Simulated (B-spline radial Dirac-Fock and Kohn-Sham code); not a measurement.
Core and valence levels of Fr²¹⁺

System: Fr²¹⁺, [Kr] 4d10 4f14 5s2 5p4; nuclear rms radius 5.6951 fm (A = 223).

Input of the calculation (task.json; shells as n, l, electrons):

```json
{"items": [{
  "Z": 87,
  "q": 21,
  "cfg": [[1, 0, 2], [2, 0, 2], [2, 1, 6], [3, 0, 2], [3, 1, 6], [3, 2, 10], [4, 0, 2], [4, 1, 6], [4, 2, 10], [4, 3, 14], [5, 0, 2], [5, 1, 4]],
  "A": 223,
  "rrms": 5.6951,
  "do": ["binding"]
}]}
```

Command: `python xray_run.py task.json out`

The computed values come from a radial B-spline solver: relaxed Dirac-Fock hole states (ΔSCF) with Breit and QED corrections and a finite nucleus. Correlation energy is missing from these numbers. Energies are counted from the vacuum level. Subshells whose hole state is unreliable or did not converge are left out.

All terms are in eV, carry their sign (relaxation lowers the binding energy) and add up to the binding energy; ⟨r⟩ is the mean radius of the orbital in the initial state.

```csv
subshell,−ε (Koopmans),relaxation,Gaunt,retardation,self-energy,vacuum polarisation,binding energy,⟨r⟩ (bohr)
1s,102336.9,-87.95,-437.29,41.75,-273.17,63.04,101643.3,0.015
2s,19283.8,-48.53,-51.68,3.92,-43.04,9.48,19154.0,0.061
2p1/2,18549.9,-53.83,-87.56,8.72,-2.66,0.88,18415.5,0.050
2p3/2,15636.0,-48.89,-57.07,13.13,-3.80,-0.30,15539.0,0.060
3s,5196.8,-23.37,-10.12,0.76,-10.09,2.19,5156.2,0.160
3p1/2,4865.7,-24.73,-17.24,1.46,-0.86,0.22,4824.6,0.150
3p3/2,4195.8,-22.13,-10.86,2.64,-0.99,-0.09,4164.4,0.168
3d3/2,3666.7,-25.39,-7.82,0.77,0.67,-0.10,3634.8,0.145
3d5/2,3528.1,-24.49,-5.50,0.84,0.31,-0.10,3499.2,0.150
4s,1654.6,-6.36,-2.43,0.20,-2.63,0.58,1643.9,0.348
4p1/2,1506.4,-6.42,-4.10,0.36,-0.18,0.05,1496.1,0.348
4d3/2,1094.0,-5.48,-1.41,0.14,0.19,-0.03,1087.4,0.380
4d5/2,1061.3,-5.11,-0.87,0.16,0.11,-0.03,1055.6,0.391
4f5/2,748.9,-5.65,-0.10,-0.04,0.16,-0.02,743.2,0.383
4f7/2,740.8,-5.45,0.14,-0.03,0.13,-0.02,735.6,0.388
5s,675.9,-0.66,-0.68,0.06,-0.71,0.16,674.0,0.708
5p,585.7,-0.54,-0.79,0.15,-0.04,0.00,584.4,0.785
```

For the deepest level, K (1s), the Breit terms make up -0.389 % of the binding energy, QED -0.207 % and orbital relaxation -0.087 %.

Spin-orbit splittings: 2p 2876.5 eV, 3p 660.2 eV, 3d 135.6 eV, 4d 31.87 eV, 4f 7.63 eV.

Going to the tabulated ground configuration of the next ion removes an electron from O2,3 (5p), computed at 584.4 eV. NIST lists 590 ± 30 eV as the ionisation energy of this species (theoretical), +5.57 eV from the computed value, within the stated uncertainty.
